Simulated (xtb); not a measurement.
xtb input:

```bash
xtb mol.xyz --gfn 2 --sp --chrg 1 --uhf 0
```
mol.xyz:
```
3

C     -0.03474644    -0.01975027    -1.05084796
S     -0.03139027    -0.00932647     0.50594900
H      0.71072294     0.26772505    -1.79009618
```

### Question
Predict the final energy.

### Answer
-5.30495 Eh (GFN2-xTB).

This state (charge 1, singlet) is run at the relaxed geometry of the species with charge 0 and multiplicity 2.
